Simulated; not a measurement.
Values are calculated unless marked as measured or tabulated.
Problem. Ionisation of neutral hassium, [Rn] 5f14 6d6 7s2, to Hs+, [Rn] 5f14 6d5 7s2, under several functionals. Scalar-relativistic Kohn-Sham, spin-polarised, spherical densities, finite nucleus; open shells are filled with parallel spins first (spin-orbit coupling, left out, can overturn this in heavy ions); a radial shooting solver on a logarithmic mesh with Libxc functionals. Known Delta-SCF values: revPBE 7.821 eV; Wu-Cohen GGA 8.076 eV. What does exchange-only PBE give, and what is its highest occupied eigenvalue?

Solution. 6.750 eV by Delta-SCF; the 6d eigenvalue is -2.791 eV. NIST: 7.6 eV (semi-empirical).

Cost: 12 timed runs behind this took 0.34 to 0.37 s of wall time each (median 0.36 s), on one thread (processor not recorded).
